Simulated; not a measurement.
C3H12HfSSi⁺, that is (Me)3Hf-S-SiH3 with one electron fewer. Charge 1, multiplicity 2. Geometry B3LYP-D4/def2-SVP; atoms count from 1.

```xyz
18

Hf   -0.214    0.064   -0.262
C    -0.897    1.909    0.923
C    -1.842   -0.128   -1.667
C     1.590   -0.199   -1.665
S    -0.547   -1.927    1.041
Si    1.171   -1.391    2.270
H    -0.032    2.591    0.834
H    -1.800    2.278    0.413
H    -1.085    1.569    1.953
H    -1.857    0.719   -2.381
H    -2.816   -0.150   -1.142
H    -1.754   -1.064   -2.249
H     2.110   -1.108   -1.329
H     2.164    0.730   -1.499
H     1.172   -0.281   -2.680
H     2.248   -2.396    2.121
H     1.636   -0.086    1.653
H     0.750   -1.131    3.666
```

In the def2 sets Hf takes a core potential; there is no spin–orbit coupling.

**Question.** Estimate the Mulliken populations from the PBE0/def2-TZVP orbitals of the program.

**Answer.** 
```csv
atom,charge (e),spin (α − β),d electrons
Hf1,0.92,0.08,1.93
C2,-0.53,0.44,–
C3,-0.67,0.00,–
C4,-0.53,0.45,–
S5,-0.27,0.05,–
Si6,0.12,0.00,–
H7,0.20,0.00,–
H8,0.22,-0.01,–
H9,0.21,-0.01,–
H10,0.19,0.00,–
H11,0.20,0.00,–
H12,0.20,0.00,–
H13,0.21,-0.01,–
H14,0.20,0.00,–
H15,0.22,-0.01,–
H16,0.06,0.00,–
H17,0.01,0.00,–
H18,0.06,0.00,–
```
Mulliken values depend strongly on the basis.

**Question.** Where does the spin sit?

**Answer.** Summed by element: Hf 0.08, C 0.89, S 0.05, Si 0.00, H -0.02, of 1 unpaired in all. Largest on single atoms: C4 0.45, C2 0.44, Hf1 0.08.

**Question.** And the Mayer bond orders between heavy atoms (over 0.3)?

**Answer.** Hf1–C2 0.78 (2.30 Å); Hf1–C3 1.08 (2.16 Å); Hf1–C4 0.77 (2.30 Å); Hf1–S5 1.27 (2.40 Å); S5–Si6 1.09 (2.18 Å).
